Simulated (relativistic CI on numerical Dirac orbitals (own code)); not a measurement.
Slater and spin-orbit integrals, Bh62+

Computed by Dirac-Coulomb-Breit CI, separate exchange-only KLI orbitals for each configuration, model QED, unscaled Slater integrals (own radial code, finite nucleus).

Slater integrals F^k, G^k are unscaled and averaged over j, outside the closed core [Ar] 3d10; ζ comes from projecting the Hamiltonian with its Breit term on Σ l·s of the shell.

- 4s2 4p6 4d9: ζ(4d) = 385670 cm⁻¹; <r>(4d) = 0.2548, <r^2>(4d) = 0.07446 (bohr units).
- 4s2 4p6 4d8 4f: F^2(4d,4d) = 389180, F^4(4d,4d) = 264890, ζ(4d) = 385350, F^2(4d,4f) = 394380, F^4(4d,4f) = 255110, G^1(4d,4f) = 379420, G^3(4d,4f) = 268760, G^5(4d,4f) = 199660, ζ(4f) = 85669 cm⁻¹; <r>(4d) = 0.2549, <r^2>(4d) = 0.07454, <r>(4f) = 0.2333, <r^2>(4f) = 0.06144 (bohr units).
- 4s2 4p5 4d10: ζ(4p) = 3.5671e+06 cm⁻¹; <r>(4p) = 0.2515, <r^2>(4p) = 0.07219 (bohr units).

Task: Give the Racah parameters of the d shell in 4s2 4p6 4d8 4f.

Result: B = F²/49 − 5F⁴/441 = 4939 cm⁻¹ and C = 35F⁴/441 = 21023 cm⁻¹.

Averages of the first 10 configurations, taken without configuration mixing, which lowers the lowest level and can move excited configurations by several eV; other configurations of the list can lie among them:

| Configuration | Parity | States | Average energy above the lowest level (eV) |
| --- | --- | --- | --- |
| 4s2 4p6 4d9 | even | 10 | 50.0 |
| 4s2 4p6 4d8 4f | odd | 630 | 484.1 |
| 4s2 4p5 4d10 | odd | 6 | 678.3 |
| 4s2 4p5 4d9 4f | even | 840 | 1108.4 |
| 4s 4p6 4d10 | even | 2 | 1342.6 |
| 4s 4p6 4d9 4f | odd | 280 | 1772.9 |
| 4s2 4p6 4d8 5s | even | 90 | 1243.5 |
| 4s2 4p6 4d7 4f 5s | odd | 3360 | 1676.7 |
| 4s2 4p6 4d8 5p | odd | 270 | 1533.7 |
| 4s2 4p6 4d8 5d | even | 450 | 1811.3 |

Run time: the calculation behind this needed 1.8 s on one thread of Intel Xeon Platinum 8488C (Sapphire Rapids). The host was shared with other jobs.
